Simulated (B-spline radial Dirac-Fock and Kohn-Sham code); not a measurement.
## Magnetic form factor of the 6d shell of U⁺

System: U⁺, [Rn] 5f1 6d2 7s2 (an excited configuration).

Model: Dirac-Fock densities. Program: a B-spline atomic structure program. ⟨j_K⟩ is the integral of the 6d radial density with the spherical Bessel function j_K(4πsr), s = sin θ/λ.

| s (Å⁻¹) | ⟨j0⟩ | ⟨j2⟩ | ⟨j4⟩ |
| --- | --- | --- | --- |
| 0 | 1.0000 | 0.0000 | 0.0000 |
| 0.05 | 0.8675 | 0.0514 | 0.0011 |
| 0.1 | 0.5627 | 0.1550 | 0.0138 |
| 0.15 | 0.2595 | 0.2240 | 0.0456 |
| 0.2 | 0.0613 | 0.2241 | 0.0848 |
| 0.25 | -0.0263 | 0.1756 | 0.1127 |
| 0.3 | -0.0426 | 0.1125 | 0.1209 |
| 0.35 | -0.0269 | 0.0578 | 0.1112 |
| 0.4 | -0.0046 | 0.0203 | 0.0909 |
| 0.45 | 0.0128 | -0.0003 | 0.0669 |
| 0.5 | 0.0222 | -0.0082 | 0.0444 |
| 0.6 | 0.0221 | -0.0040 | 0.0126 |
| 0.7 | 0.0115 | 0.0061 | -0.0008 |
| 0.8 | 0.0021 | 0.0118 | -0.0024 |
| 0.9 | -0.0026 | 0.0121 | 0.0008 |
| 1 | -0.0033 | 0.0093 | 0.0045 |
| 1.1 | -0.0017 | 0.0057 | 0.0068 |
| 1.2 | 0.0004 | 0.0025 | 0.0075 |
| 1.4 | 0.0034 | -0.0008 | 0.0056 |
| 1.6 | 0.0037 | -0.0007 | 0.0026 |

Radial moments of the shell: ⟨r²⟩ = 7.698, ⟨r⁴⟩ = 96.48, ⟨r⁶⟩ = 1871 in powers of bohr.

Values without a named source are computed, but for edge energies of neutral atoms, which are taken from tables.
